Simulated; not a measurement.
Rn, configuration [Xe] 4f14 5d9.75 6s2 6p6 7p0.25 (fractional occupations, a model configuration).

All-electron calculation, scalar-relativistic Kohn-Sham, PBEsol, spin-polarised, spherical densities, finite nucleus; open shells are filled with parallel spins first (spin-orbit coupling, left out, can overturn this in heavy ions); Fermi nuclear charge, rms radius 5.6915 fm. Program: a radial shooting solver on a logarithmic mesh with Libxc functionals.

Energy parts (eV):
part                       energy
total                  -640580.72
kinetic                 733939.19
electron-nucleus      -1606574.49
Hartree                 243300.22
exchange-correlation    -11245.64

Orbitals (lengths in bohr, moments of r in powers of bohr; <r^-3> diverges for s and p1/2):
orbital  occ.  eigenvalue (eV)   <r^-3>    <1/r>      <r>      <r^2>
1s up       1        -98522.42        -    109.2  0.01505  0.0003155
1s down     1        -98522.42        -    109.2  0.01505  0.0003155
2s up       1        -17945.86        -    25.69  0.06327   0.004755
2s down     1        -17945.83        -    25.69  0.06327   0.004755
2p up       3        -15226.93    35830    22.18  0.05801   0.004120
2p down     3        -15226.90    35830    22.18  0.05801   0.004120
3s up       1        -4403.794        -    9.512   0.1632    0.03050
3s down     1        -4403.777        -    9.512   0.1632    0.03050
3p up       3        -3634.579     8464    8.504   0.1660    0.03197
3p down     3        -3634.561     8464    8.504   0.1660    0.03197
3d up       5        -2895.363    994.9    7.948   0.1506    0.02652
3d down     5        -2895.335    994.9    7.948   0.1506    0.02652
4s up       1        -1051.934        -    4.122   0.3568     0.1436
4s down     1        -1051.899        -    4.122   0.3568     0.1436
4p up       3        -799.9333     2141    3.679   0.3818     0.1655
4p down     3        -799.8999     2141    3.679   0.3818     0.1655
4d up       5        -522.5197    225.5    3.317   0.3988     0.1833
4d down     5        -522.4807    225.5    3.317   0.3988     0.1833
4f up       7        -220.0812    48.00    2.951   0.4071     0.1962
4f down     7        -220.0358    48.01    2.951   0.4071     0.1962
5s up       1        -204.6584        -    1.793   0.7684     0.6604
5s down     1        -204.4802        -    1.793   0.7683     0.6602
5p up       3        -130.8874    448.2    1.546   0.8695     0.8499
5p down     3        -130.6845    448.5    1.546   0.8694     0.8498
5d up       5         -49.1590    34.85    1.226    1.072      1.316
5d down  4.75         -48.9561    34.84    1.226    1.073      1.317
6s up       1         -23.9487        -   0.7035    1.844      3.824
6s down     1         -23.8750        -   0.7025    1.846      3.832
6p up       3          -9.3750    50.38   0.5293    2.413      6.651
6p down     3          -9.3424    50.19   0.5286    2.415      6.659
7s up       0          -1.3912        -   0.1895    6.787      54.78
7p up    0.25          -0.5410   0.6790  0.09516    12.42      174.2
6d up       0          -0.1884  0.02235  0.07470    16.19      303.0

The highest occupied level is 7p up at -0.541 eV. The configuration is held as typed, so some empty levels lie below it. The density falls to 0.001 e/bohr^3 at r = 4.47 bohr. Summed over all electrons, <r^2> = 116.8 bohr^2, which gives a Langevin (diamagnetic) susceptibility term of -92.5 x 10^-6 cm^3/mol. The spin density at the nucleus is -0.063 e/bohr^3 (1s -0.071, 2s -0.458, 3s 0.005, 4s 0.426, 5s -2.195, 6s 2.229). Spin moment in Bohr magnetons: 0.5.

The run behind this took 0.53 s of wall time on one thread (processor not recorded).
